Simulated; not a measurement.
Input:

Input:
```yaml
crystal:
  periodic: [false, false, false]
  atoms:
    - {symbol: Ti, position_ang: [-0.14204594, -0.27513612, -0.22781313]}
    - {symbol: O, position_ang: [1.25804129, 0.57469520, -0.58656583]}
    - {symbol: O, position_ang: [-0.86741496, 0.18192914, 1.21305193]}
basis:
  gaussian:
    orbitals: 6-31G*
hamiltonian:
  xc: {name: PBE0}
total_charge: -1
magnetization: {spin_polarized: true, initial_magnetization: 1}
```

Q: Which total energy does the run end on?

A: -999.56364 Eh (PBE0/6-31G*).
